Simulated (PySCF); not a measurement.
Job file and geometry (Å, from GFN2-xTB) of an NMR shielding run on SMILES [S]([GeH2][S]C)[GeH3], CH₈Ge₂S₂, GIAO PBE0/pcSseg-1 NMR shielding, non-relativistic, gas phase (PySCF 2.14.0, density-fitted response routines); density fitting, a coarse starting grid and PySCF grid level 2 are the driver's defaults:

```
$ OMP_NUM_THREADS=1 python probes_run.py task.json out

{"job": {"kind": "nmr", "xc": "PBE0", "basis": "pcSseg-1"}, "charge": 0, "multiplicity": 1}
C     -2.253166    -0.696225    -0.828147
S     -1.519720     0.937618    -1.192301
Ge    -0.256884     1.170152     0.607723
S      1.053596    -0.595973     0.990880
Ge     2.434976    -0.398629    -0.715840
H     -1.467400    -1.439725    -0.717444
H     -2.880993    -0.942705    -1.677348
H     -2.853860    -0.638723     0.075160
H     -1.086563     1.279159     1.876441
H      0.550451     2.440900     0.429763
H      3.491534    -1.431138    -0.482570
H      3.042890     0.974707    -0.754937
H      1.740749    -0.658932    -2.022066
```

Question: Write the output of this run.

Answer: 
```
coarse grid: 52424 points
cycle   1  E = -4991.9222593717  dE = -1.068e+00  |g| = 1.241e+00  |ddm| = 3.498e+00
cycle   2  E = -4991.8564504835  dE =  6.581e-02  |g| = 1.313e+00  |ddm| = 1.449e+00
cycle   3  E = -4992.0292287839  dE = -1.728e-01  |g| = 1.381e-01  |ddm| = 9.763e-01
cycle   4  E = -4992.0326403471  dE = -3.412e-03  |g| = 5.013e-02  |ddm| = 1.955e-01
cycle   5  E = -4992.0333131745  dE = -6.728e-04  |g| = 7.321e-03  |ddm| = 6.266e-02
cycle   6  E = -4992.0333220885  dE = -8.914e-06  |g| = 1.947e-03  |ddm| = 8.141e-03
final grid: 103752 points
cycle   7  E = -4992.0332827393  dE =  2.089e-07  |g| = 2.132e-03  |ddm| = 5.057e-03
cycle   8  E = -4992.0332821540  dE =  5.853e-07  |g| = 2.608e-03  |ddm| = 5.674e-03
cycle   9  E = -4992.0332840094  dE = -1.855e-06  |g| = 3.453e-04  |ddm| = 3.149e-03
cycle  10  E = -4992.0332840202  dE = -1.079e-08  |g| = 1.881e-05  |ddm| = 2.065e-04
cycle  11  E = -4992.0332840203  dE = -7.458e-11  |g| = 4.916e-06  |ddm| = 1.951e-05
converged SCF energy = -4992.0332840203

GIAO shielding tensors (ppm)
atom      isotropic    diamagn.    paramagn.     s11        s22        s33       span
  0 C      172.213     250.842     -78.629    162.845    163.884    189.909     27.064
  1 S      664.150    1058.066    -393.915    568.190    637.575    786.685    218.495
  2 Ge    1333.829    2757.939   -1424.110   1113.721   1392.899   1494.867    381.146
  3 S      816.081    1059.483    -243.401    722.979    837.663    887.602    164.623
  4 Ge    1496.402    2756.390   -1259.988   1372.574   1460.080   1656.550    283.976
  5 H       29.251      31.282      -2.031     22.153     30.540     35.058     12.905
  6 H       29.642      28.652       0.991     23.835     26.126     38.965     15.130
  7 H       29.728      29.952      -0.223     24.217     26.909     38.059     13.842
  8 H       25.979      29.275      -3.296     18.058     21.341     38.539     20.480
  9 H       26.249      29.468      -3.219     19.197     21.596     37.954     18.757
 10 H       27.315      28.452      -1.136     19.917     21.878     40.152     20.235
 11 H       27.300      28.884      -1.584     19.988     23.017     38.896     18.907
 12 H       27.057      29.067      -2.010     18.947     24.117     38.108     19.161
```

Relativistic effects, spin–orbit coupling among them, are left out; they matter for Ge and for the light atoms bonded to it.

Size and cost of the density-fitted run: 187 basis functions, 59 s wall time on 1 thread of an Arm Neoverse N1, shared host; peak memory 0.79 GiB.
